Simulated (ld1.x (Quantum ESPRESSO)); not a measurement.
## Ge (Z = 32): PAW pseudisation with PBEsol, scalar-relativistic reference atom.

germanium, PAW, made with ld1.x (Quantum ESPRESSO) 7.5 (PBEsol, scalar-relativistic). Core [Ar] 3d10, reference 4s2 4p2. Waves: 4s (bound): rcut 1.80, rcutus 2.05 bohr; 4s channel at -0.4 Ry: rcut 1.80, rcutus 2.05 bohr; 4p (bound): rcut 1.55, rcutus 2.20 bohr; 4p channel at 3.5 Ry: rcut 1.55, rcutus 2.20 bohr; 4d channel at 0.05 Ry: rcut 1.80, rcutus 2.35 bohr; 4d channel at 2.15 Ry: rcut 1.80, rcutus 2.35 bohr. Local part: all-electron potential smoothed inside 1.70 bohr (lloc = -1). Core correction: a·sin(br)/r model core inside 1.55 bohr. Augmentation charge: BESSEL, radius 1.75 bohr.

All-electron outer shells of the reference configuration (PBEsol, scalar-relativistic, ld1.x):

| shell | level (eV) | outermost node (bohr) | outermost maximum (bohr) |
| --- | --- | --- | --- |
| 3p | -115.43 | 0.23 | 0.54 |
| 3d | -29.31 | – | 0.50 |
| 4s | -11.74 | 0.77 | 1.75 |
| 4p | -3.90 | 0.82 | 2.22 |

Question: Does this generation succeed?

Answer: No. ld1.x (Quantum ESPRESSO) 7.5 stopped with "new_paw_hamiltonian: negative rho": the spherical valence density built from the smooth waves and the augmentation charge turned negative at some radius.

The calculation behind this lasted 0.14 s of wall time on one thread (processor not recorded).
